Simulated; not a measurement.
Starting geometry of a relaxation: MoF5 (intended: SMILES [F][Mo]([F])([F])([F])[F]), every atom displaced at random, sigma 0.10 A.

```xyz
6

Mo    -0.0089     0.0457     0.0071
F      0.4559    -0.3926     1.8091
F     -1.2537     0.5190    -0.7211
F      1.0753     1.3322     0.4487
F      0.6388     0.0854    -1.6457
F     -0.9074    -1.5898     0.1018
```
Charge 0, spin multiplicity 2.

**Question.** What does the optimisation end at, by PBE0/def2-TZVP with def2 ECPs, unrestricted as run?

**Answer.** After 14 energy evaluations the energy has fallen by 325.2 kJ/mol and the intended bonds are there. The end point (C2v): minimum.

Final geometry:
```xyz
6

Mo     0.0142    -0.0139     0.0490
F      0.4912    -0.4851     1.7069
F     -1.5122     0.8641    -0.3631
F      0.8859     1.6229     0.2287
F      0.9954    -0.3541    -1.4316
F     -0.8746    -1.6339    -0.1900
```

At the end point <S²> = 0.75. Spin–orbit coupling is left out, which matters for heavy atoms. The multiplicity was held at 2; other spin states were not compared, and one may lie lower. Bonds are judged by distance (1.2 times the sum of covalent radii, 1.32 for bridging hydrogen, 1.5 where pieces are held stiffly; atoms across a flat four-ring of two O, N, S or halogen bridges, and doubly bridged s-block atoms, are not joined).
